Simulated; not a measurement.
Correlation energies from several functionals, in hartree. Species: Ga29+ [He]; Eu [Xe] 4f7 6s2; Rb [Kr] 5s1; Rg [Rn] 5f14 6d10 7s1; Si4+ [Ne]. Calculated with a radial shooting solver on a logarithmic mesh with Libxc functionals: non-relativistic Kohn-Sham, exchange-only LDA, spin-polarised, spherical densities, point nucleus. Every spin shell is full or empty, so the densities are truly spherical. Functionals are evaluated on that one density, not self-consistently.

functional      Ga29+       Eu       Rb       Rg      Si4+
PW92         -0.26826  -6.1702  -3.3423  -12.082  -0.87605
Wigner       -0.11169  -3.2892  -1.9266  -6.0189  -0.53524
LYP         -0.049923  -3.2441  -1.7818  -6.1961  -0.42882
AM05         -0.23373  -5.7765  -3.0896  -11.465  -0.79092
TPSS        -0.049231  -3.5206  -1.7976  -7.3376  -0.39252
revTPSS     -0.051035  -3.5596  -1.8249  -7.3881  -0.40135
r2SCAN      -0.045434  -3.5841  -1.8123  -7.3993  -0.38190
B95         -0.097651  -4.3403  -2.1606  -9.1853  -0.46902

Timing: 5 timed runs behind this took 0.08 to 0.52 s of wall time each (median 0.27 s), on one thread (processor not recorded).
